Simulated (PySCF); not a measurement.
Input for PySCF:
```python
from pyscf import gto, scf, dft

mol = gto.Mole()
mol.atom = '''
    C     2.067862    1.748130   -0.404008
    C     0.947449    1.177713   -0.104242
    Si   -0.262677   -0.199730    0.056410
    C    -0.709190   -0.374882    1.901502
    C    -1.805255    0.255560   -0.967228
    C     0.428098   -1.874569   -0.576410
    H     2.243922    2.807397   -0.246571
    H     2.921978    1.225724   -0.834104
    H    -1.431973   -1.170022    2.059887
    H    -1.139332    0.542405    2.290746
    H     0.167906   -0.604750    2.498487
    H    -2.250439    1.181367   -0.617001
    H    -1.556434    0.387550   -2.015661
    H    -2.564458   -0.518659   -0.904698
    H     1.314836   -2.164766   -0.021324
    H    -0.303747   -2.670517   -0.472012
    H     0.701431   -1.811223   -1.625169
'''
mol.basis = '6-31g'
mol.charge = 0
mol.spin = 1
mol.verbose = 3
mol.build()

mf = dft.UKS(mol)
mf.xc = 'b3lyp'
mf.kernel()
```

Q: What does this run give for the dipole moment, <S^2>, Mulliken (on the basis functions themselves) charges in atom order, total energy, nuclear repulsion energy?

A: 
```json
{
  "dipole_moment": "0.56 D",
  "<S^2>": "0.760",
  "Mulliken (on the basis functions themselves) charges in atom order": "C1 -0.41, C2 -0.13, Si3 0.90, C4 -0.70, C5 -0.70, C6 -0.70, H7 0.15, H8 0.14, H9 0.15, H10 0.16, H11 0.16, H12 0.16, H13 0.16, H14 0.15, H15 0.16, H16 0.16, H17 0.16",
  "total_energy": "-486.5215 Eh",
  "nuclear_repulsion_energy": "283.0026 Eh"
}
```

These values belong to the state on which the SCF converged, which isn't shown to be the lowest.
